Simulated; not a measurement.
`C=C=[C](F)[SnH3]` and `C=C=C(O)F` differ in one atom or group.

PBE0-D4/def2-TZVP geometries, multiplicity 1. Each molecule was computed in one conformer, which needn't be the lowest.

Elements past krypton have def2 core potentials.

```csv
property,`C=C=[C](F)[SnH3]`
LUMO energy (PBE/def2-TZVPP) / eV,-1.83
LUMO energy (PBE0/def2-TZVPP) / eV,-0.88
HOMO–LUMO gap (PBE/def2-TZVPP) / eV,4.37
size of the dipole moment (B3LYP/def2-TZVPP) / D,1.72
HOMO energy (ωB97M-V/def2-TZVPP) / eV,-9.64
size of the dipole moment (PBE/def2-TZVPP) / D,1.56
```

What does the change do to each property? (Estimate.)

Computed: 
```
                                        property  `C=C=C(O)F`  shift
               LUMO energy (PBE/def2-TZVPP) / eV        -1.68   0.15
              LUMO energy (PBE0/def2-TZVPP) / eV        -0.67   0.21
             HOMO–LUMO gap (PBE/def2-TZVPP) / eV         3.77  -0.60
size of the dipole moment (B3LYP/def2-TZVPP) / D         2.61   0.89
           HOMO energy (ωB97M-V/def2-TZVPP) / eV        -8.96   0.68
  size of the dipole moment (PBE/def2-TZVPP) / D         2.42   0.86
```

With PBE0 the HOMO rises by 0.70 eV and the LUMO rises by 0.21 eV, so the gap narrows by about 0.49 eV. PBE moves the HOMO by 0.75 eV and ωB97M-V by 0.68 eV. Dipoles are sizes alone; their direction can turn.

B3LYP here is the variant with VWN-RPA as its local correlation; programs differ in this.

Positive LUMOs are unbound, so they and the gaps depend on the basis.

Wall-clock times of runs on species here (8 to 10 atoms): PBE0-D4/def2-TZVPP single point (2 runs), 1.9 to 2.2 s each on 2 to 4 threads; wB97M-V/def2-TZVPP single point (2 runs), 4 to 8 s each on 2 to 4 threads; PBE0-D4/def2-TZVP relaxation (2 runs), 27 to 50 s each on 2 to 4 threads; PBE0-D4/def2-TZVP vibrational analysis, 85 s on 2 threads. They ran on AMD EPYC 9R45 or Arm Neoverse V2. The hosts were shared, so the times are rough. The program was a development build.
